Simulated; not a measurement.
`CCCCOS(=O)OCCCC`, relaxed with RKS PBE0-D4/def2-TZVP from a GFN2-xTB geometry. The force threshold is 0.005 eV/Å; the program also tests the step.

Total charge 0; spin multiplicity 1.

Start:

```xyz
30

C    -0.720    3.141    2.358
C    -0.868    1.706    2.857
C    -2.030    0.960    2.193
C    -1.646    0.261    0.889
O    -1.193    1.153   -0.098
S     0.449    1.386   -0.047
O     0.691    2.384   -1.046
O     0.938   -0.072   -0.664
C     0.868   -0.226   -2.066
C     1.832   -1.307   -2.550
C     1.272   -2.724   -2.428
C     1.043   -3.149   -0.983
H    -1.606    3.716    2.618
H    -0.592    3.183    1.280
H     0.140    3.616    2.824
H     0.061    1.156    2.693
H    -1.043    1.737    3.935
H    -2.841    1.661    1.992
H    -2.409    0.190    2.868
H    -0.865   -0.487    1.085
H    -2.519   -0.254    0.475
H    -0.163   -0.478   -2.348
H     1.120    0.740   -2.521
H     2.062   -1.107   -3.598
H     2.756   -1.224   -1.976
H     1.974   -3.417   -2.899
H     0.330   -2.783   -2.979
H     0.640   -4.159   -0.943
H     1.978   -3.126   -0.428
H     0.343   -2.477   -0.495
```

**Question.** By how much does the energy fall, and how many steps does the optimiser take? (Estimate.)

**Answer.** The calculation gave: 0.25 eV, in 33 steps, 1 of them rejected.

**Question.** Which bonds change most? (Best estimate.)

**Answer.** Computed: S6–O8 from 1.657 to 1.610 Å; O5–S6 from 1.660 to 1.629 Å; O8–C9 from 1.413 to 1.443 Å; C4–O5 from 1.405 to 1.432 Å.

**Question.** Give the relaxed structure. (Estimate.)

**Answer.** The program gave:
```xyz
30

C    -1.461    3.180    2.265
C    -1.566    1.801    2.897
C    -1.690    0.644    1.909
C    -0.403    0.203    1.253
O     0.075    1.229    0.375
S     1.676    1.189    0.076
O     1.872    2.357   -0.747
O     1.741   -0.121   -0.858
C     1.120   -0.050   -2.158
C     1.248   -1.387   -2.847
C     0.427   -2.526   -2.249
C     1.005   -3.144   -0.985
H    -2.327    3.380    1.627
H    -0.571    3.282    1.646
H    -1.432    3.956    3.034
H    -0.703    1.622    3.550
H    -2.443    1.781    3.553
H    -2.420    0.890    1.131
H    -2.080   -0.237    2.431
H     0.360   -0.012    2.013
H    -0.561   -0.710    0.671
H     0.068    0.227   -2.032
H     1.615    0.737   -2.730
H     0.928   -1.222   -3.882
H     2.306   -1.667   -2.894
H     0.328   -3.309   -3.007
H    -0.591   -2.166   -2.057
H     0.391   -3.982   -0.646
H     2.014   -3.525   -1.166
H     1.075   -2.421   -0.172
```

Wall-clock time of a run on this molecule (30 atoms): PBE0-D4/def2-TZVP relaxation, 82 s. It ran on one NVIDIA H100 GPU, with 11 threads of AMD EPYC 7R13. The host was shared, and the program was a development build.
